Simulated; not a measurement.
Species: the astatine ion At5+. Configuration: [Kr] 4d10 4f14 5s2 5p5 5d10 6s2 6p1 (not the ground configuration). Calculated with a radial shooting solver on a logarithmic mesh with Libxc functionals: scalar-relativistic Kohn-Sham, LDA (Slater exchange, Perdew-Wang correlation), spin-polarised, spherical densities, finite nucleus; open shells are filled with parallel spins first (spin-orbit coupling, left out, can overturn this in heavy ions); Fermi nuclear charge, rms radius 5.5391 fm.

Unscreened Slater integrals over Kohn-Sham orbitals (hartree). They are taken over the spin-up orbitals.

| integral | value |
|---|---|
| F0(6p,6p) | 0.44066 |
| F2(6p,6p) | 0.24415 |
| F0(6p,6s) | 0.47258 |
| G1(6p,6s) | 0.30348 |
| F0(6p,5d) | 0.52928 |
| F2(6p,5d) | 0.18776 |
| G1(6p,5d) | 0.064675 |
| G3(6p,5d) | 0.059925 |
| F0(6p,5p) | 0.54461 |
| F2(6p,5p) | 0.15695 |
| G0(6p,5p) | 0.028579 |
| G2(6p,5p) | 0.039465 |
| F0(6s,6s) | 0.51732 |
| F0(6s,5d) | 0.60338 |
| G2(6s,5d) | 0.11820 |
| F0(6s,5p) | 0.62531 |
| G1(6s,5p) | 0.055438 |
| F0(5d,5d) | 0.83263 |
| F2(5d,5d) | 0.44125 |
| F4(5d,5d) | 0.29847 |
| F0(5d,5p) | 0.90827 |
| F2(5d,5p) | 0.46985 |
| G1(5d,5p) | 0.58027 |
| G3(5d,5p) | 0.36417 |
| F0(5p,5p) | 1.0149 |
| F2(5p,5p) | 0.54829 |

Derived for the open shells (J is the average intra-shell exchange parameter used in DFT+U). 5p: J = F2/5 = 0.1097 hartree. 6p: J = F2/5 = 0.04883 hartree.

The calculation behind this took 0.21 s on one thread (processor not recorded).
